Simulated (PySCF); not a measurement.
# ORD: `C[C@@H]1OCO[C@@H]1CCl`, C5H9ClO2

Geometry:
```tsv
atom	x (Å)	y (Å)	z (Å)
C1	-1.517	0.773	0.157
C2	-0.531	0.089	-0.785
O3	-0.863	-1.277	-0.988
C4	-0.146	-2.036	-0.053
O5	0.830	-1.219	0.544
C6	0.903	-0.032	-0.226
C7	1.403	1.097	0.656
Cl8	1.497	2.594	-0.290
H9	-1.458	0.340	1.153
H10	-2.523	0.623	-0.227
H11	-1.314	1.839	0.206
H12	-0.549	0.570	-1.767
H13	-0.801	-2.425	0.743
H14	0.319	-2.882	-0.585
H15	1.601	-0.177	-1.067
H16	2.404	0.866	1.020
H17	0.738	1.271	1.500
```

Computed, not measured: TDDFT BHandHLYP/def2-SVPD circular dichroism and optical rotation, one conformer, gas phase (PySCF 2.14.0). Geometry: GFN2-xTB.

The molecule is flexible and this is one conformer; a measurement averages over conformers.

Stereocentres: C2 S, C6 S.

(1) Give the optical rotatory dispersion at 633, 589.3, 546, 436, 405, 365, 355 nm.

(2) And for the mirror image at 589.3 nm?

(3) What is the molar rotation [Φ] = [α]·M/100 of the geometry above at 589.3 nm?

Results:

(1) [α] in deg dm⁻¹ (g/mL)⁻¹:
```tsv
λ (nm)	origin-invariant length gauge	modified velocity gauge	length gauge (centre of mass)	isotropic polarisability (au)
633	-127.5	-127.5	-128.3	77.9
589.3	-148.7	-148.6	-149.6	78.1
546	-175.6	-175.5	-176.7	78.4
436	-291.1	-290.9	-292.9	79.4
405	-346.0	-345.6	-348.1	79.9
365	-445.0	-444.3	-447.6	80.7
355	-476.8	-476.0	-479.6	81.0
```

(2) +148.7 deg dm⁻¹ (g/mL)⁻¹ (origin-invariant length gauge): the same size and the opposite sign.

(3) With M = 136.57 g/mol, -203.1 deg cm² dmol⁻¹ (origin-invariant length gauge).

The first excitation lies at 7.76 eV (160 nm) with R = -5.2 × 10⁻⁴⁰ esu² cm² (velocity form).

The PySCF run behind this (17 atoms in its input) took 2.7 min on one thread of Arm Neoverse N1, with a peak memory of 1 GiB. The host was shared, so the time is rough.
